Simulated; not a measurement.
Results of a calculation; reference values are marked as such.
Task: Lr66+, configuration [Kr] 4d1. Code: a radial shooting solver on a logarithmic mesh with Libxc functionals. Model: non-relativistic Kohn-Sham, LDA (Slater exchange, Perdew-Wang correlation), spin-unpolarised, spherical densities, point nucleus; relativity is left out, which matters for an element this heavy. Some entries of the table are withheld. Estimate them.

orbital,occ.,eigenvalue (eV),<r> (bohr)
1s,2,-131014.5,(1)
2s,2,-26570.64,0.06107
2p,6,-25938.14,0.05142
3s,2,(2),(3)
3p,6,-9423.912,0.1398
3d,10,-8872.652,0.1204
4s,2,-4870.446,(4)
4p,6,(5),0.2777
4d,1,(6),0.2635

Result: 
(1) 1s <r> (bohr): 0.01468
(2) 3s eigenvalue (eV): -9725.677
(3) 3s <r> (bohr): 0.1481
(4) 4s <r> (bohr): 0.2833
(5) 4p eigenvalue (eV): -4730.266
(6) 4d eigenvalue (eV): -4483.319

Cost: the calculation behind this took 0.07 s on one thread (processor not recorded).
